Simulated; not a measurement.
Input:

Input:
```yaml
crystal:
  periodic: [false, false, false]
  atoms:
    - {symbol: Ge, position_ang: [0.03663835, 0.00608376, 0.66800179]}
    - {symbol: F, position_ang: [1.58627384, -0.92702993, -0.23079678]}
    - {symbol: F, position_ang: [0.05239169, 1.81793572, -0.22383456]}
    - {symbol: F, position_ang: [-1.55020541, -0.87706011, -0.21020608]}
basis:
  gaussian:
    orbitals: def2-TZVP
hamiltonian:
  xc: b3lyp
  dispersion: d3bj
total_charge: -1
relax: {f_tol: 0.002, max_steps: 150}
```

### Question
What final total energy does it print?

### Answer
-2376.92417 Eh (B3LYP-D3(BJ)/def2-TZVP). The basis has 141 functions. The run takes about 23 core-seconds (a rough figure).
